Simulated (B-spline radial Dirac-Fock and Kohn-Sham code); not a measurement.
# What relativity does to the binding energies of Fr⁴⁰⁺

System: francium as Fr⁴⁰⁺ in the configuration [Kr] 4d10 4f1.

Both columns are ΔSCF binding energies of the configuration average from a B-spline atomic structure program: non-relativistic Hartree-Fock with a point nucleus, and Dirac-Fock with a finite nucleus and the Coulomb interaction alone, averaged over the two j levels with weights 2j+1.

| shell | Hartree-Fock (eV) | Dirac-Fock (eV) | shift (eV) | shift (%) |
| --- | --- | --- | --- | --- |
| 1s | 91656.6 | 103448.3 | +11791.72 | +12.87 |
| 2s | 17219.8 | 20443.3 | +3223.48 | +18.72 |
| 2p | 16656.3 | 17764.2 | +1107.82 | +6.65 |
| 3s | 5528.9 | 6370.7 | +841.80 | +15.23 |
| 3p | 5261.5 | 5589.5 | +328.01 | +6.23 |
| 3d | 4770.9 | 4755.0 | -15.85 | -0.33 |
| 4s | 2417.5 | 2686.2 | +268.73 | +11.12 |
| 4p | 2293.3 | 2402.6 | +109.24 | +4.76 |
| 4d | 2066.5 | 2071.0 | +4.55 | +0.22 |
| 4f | 1801.6 | 1780.9 | -20.70 | -1.15 |

Relativity binds 1s, 2s, 2p, 3s, 3p, 4s, 4p, 4d more strongly, among those listed most of all 2s in relative terms, and 3d, 4f more weakly, because the contracted s and p shells screen the nucleus better.

Values without a named source are computed, but for edge energies of neutral atoms, which are taken from tables.
